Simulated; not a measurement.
Isolated molecules relaxed with PBE0-D4/def2-TZVP; ΔE leaves out vibrations. CCSD(T)/CBS is the MP2 limit (def2-TZVPP, def2-QZVPP) plus CCSD(T) − MP2 in def2-TZVPP, frozen cores. Functionals use def2-TZVPP. B3LYP here is the variant with VWN-RPA as its local correlation; programs differ in this. For Se, Ti outer-core shells are correlated without core-valence functions, which leaves a few kJ/mol of doubt a bond. Scalar relativity is left out up to krypton. One conformer a species, not always the lowest.

`CCC(C)O` + `[OH][Ti]([F])([F])[SeH]` → `C[O][Ti]([F])([F])[SeH]` + `CCCO`  (substitution at a C–C bond)

`CCC(C)O`:

Cartesian coordinates in Å:
```
C 1.548 -1.142 -0.107
C 0.767 0.089 0.320
C -0.710 0.032 -0.042
C -1.454 1.267 0.408
O -0.907 -0.071 -1.443
H 2.587 -1.088 0.225
H 1.114 -2.053 0.315
H 1.572 -1.249 -1.196
H 1.199 0.986 -0.139
H 0.849 0.216 1.405
H -1.152 -0.849 0.453
H -1.036 2.154 -0.076
H -1.378 1.393 1.490
H -2.509 1.197 0.138
H -0.491 -0.881 -1.749
```

`[OH][Ti]([F])([F])[SeH]`:

Cartesian coordinates in Å:
```
O -0.133 -0.723 -1.590
Ti -0.298 -0.251 0.096
F -1.974 0.024 0.531
F 0.392 -1.427 1.195
Se 0.964 1.810 0.242
H 0.373 -1.303 -2.161
H 0.675 1.871 1.686
```

`C[O][Ti]([F])([F])[SeH]`:

```xyz
10

C     0.175   -1.325    1.495
O     0.144   -0.439    0.418
Ti    0.276    0.602   -0.959
F     0.404   -0.304   -2.460
F     1.656    1.684   -0.836
Se   -1.800    1.858   -0.894
H     0.257   -2.351    1.129
H    -0.746   -1.222    2.073
H     1.029   -1.098    2.138
H    -1.395    2.593   -2.105
```

`CCCO`:

Cartesian coordinates in Å:
```
C 0.125 1.476 -0.360
C -0.061 -0.018 -0.559
C -0.143 -0.768 0.756
O -0.372 -2.152 0.596
H 1.041 1.692 0.198
H 0.189 2.000 -1.315
H -0.711 1.906 0.198
H 0.773 -0.420 -1.149
H -0.973 -0.218 -1.132
H 0.768 -0.585 1.345
H -0.985 -0.395 1.346
H 0.349 -2.518 0.076
```

CCSD(T)/CBS gives +51.4 kJ/mol.

Q: Another level gave +36.3 kJ/mol. Which?
A. HF/def2-TZVPP
B. B3LYP-D4/def2-TZVPP
C. ωB97M-V/def2-TZVPP
D. CCSD(T)/def2-TZVPP

A: A. HF/def2-TZVPP 36.3, B3LYP-D4 41.9, ωB97M-V 53.5, CCSD(T)/def2-TZVPP 47.9 kJ/mol.

Largest T1 diagnostic among the species: 0.023, so the coupled-cluster value is less sure than usual.

From PBE to PBE0 (25 % exact exchange), in def2-TZVPP and without D4, ΔE moves by +3.1 kJ/mol. In def2-TZVPP, CCSD(T) changes the Hartree–Fock value by +11.6 kJ/mol (the triples alone add −0.7 kJ/mol) and MP2 changes it by +14.8 kJ/mol.

CCSD(T)/CBS has its own doubt, a few kJ/mol and more with outer-core shells, so smaller differences from it don't rank the levels.

Wall-clock times of runs on species here (7 to 15 atoms): PBE0-D4/def2-TZVPP single point (4 runs), 1.8 to 6 s each on 2 to 4 threads, plus one NVIDIA H100 GPU for one of the runs; B97M-V/def2-TZVPP single point (2 runs), 4.4 to 8 s each on 2 to 4 threads; PBE0-D4/def2-TZVP relaxation (4 runs), 11 to 57 s each on 2 to 4 threads, plus one NVIDIA H100 GPU for 2 of the runs; PBE0-D4/def2-TZVP vibrational analysis (2 runs), 2.1 to 2.4 min each on 2 to 4 threads. They ran on AMD EPYC 7R13 or Intel Xeon 6975P-C (where recorded). Some hosts and some GPUs were shared, and the program was a development build.
